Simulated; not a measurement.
Input:

```yaml
crystal:
  periodic: [false, false, false]
  atoms:
    - { symbol: C, position_ang: [-0.5351, -0.7172, -0.1373] }
    - { symbol: C, position_ang: [0.0881, 0.4292, -0.0656] }
    - { symbol: I, position_ang: [1.8256, 0.4441, 0.9118] }
    - { symbol: H, position_ang: [-1.06, -1.5718, -0.2187] }
    - { symbol: H, position_ang: [-0.2687, 1.342, -0.5316] }
magnetization:
  spin_polarized: true
  initial_magnetization: 1
basis:
  gaussian: { orbitals: def2-SVP }
hamiltonian:
  xc: pbe0
relax:
  f_tol: 0.02
  max_steps: 50
```

Launched with:

```bash
$ dft run input.yaml --threads 1 --pin off --max-ram 2048MiB --backend cpu --events-out ev --progress --plain --runs-dir out
```

Hardware: 1 thread of Arm Neoverse V1, with other jobs on the host.

Q: Roughly how long does this run take, and how much memory?

A: 53 s, with a peak of 0.16 GiB, for 14 ionic steps.
